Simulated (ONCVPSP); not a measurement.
Pseudopotential generation for tellurium: ONCV, PBE, scalar-relativistic.

tellurium (Te), optimised norm-conserving Vanderbilt (ONCV), made with ONCVPSP 4.0.1 (PBE, scalar-relativistic). Core [Ar] 3d10 4s2, reference 4p6 4d10 5s2 5p3.75 (charge +0.25). Waves: 5s: rc 1.70 bohr, ncon 3, nbas 6, qcut 3.9 1/bohr, 3 projectors, debl 3.2 Ha; 4p+5p: rc 1.40 bohr, ncon 4, nbas 8, qcut 11.9 1/bohr, 2 projectors; 4d: rc 1.45 bohr, ncon 4, nbas 9, qcut 8.6 1/bohr, 3 projectors, debl 3.7 Ha. Local part: polynomial inside 1.25 bohr (lpopt 5, dvloc0 -1 Ha). Core correction: Teter function, fcfact 4, rcfact 1.25.

All-electron outer shells of the reference configuration (PBE, scalar-relativistic, ld1.x):

```
shell  level (eV)  outermost node (bohr)  outermost maximum (bohr)
   3d     -562.18                      –                      0.24
   4s     -166.51                   0.38                      0.70
   4p     -116.53                   0.38                      0.74
   4d      -43.77                   0.36                      0.81
   5s      -17.08                   0.91                      1.80
   5p       -7.79                   1.00                      2.17
```

(1) Does the generator finish with these settings?

Results:

(1) No. ONCVPSP 4.0.1 stopped with "ERROR pspot: first pseudo wave function has node, program will stop": the optimised pseudo-wave of the first projector has a node, so the radial equation cannot be inverted for a potential. It happened in the s channel.

The ONCVPSP run behind this lasted 0.26 s of wall time on one thread (processor not recorded).
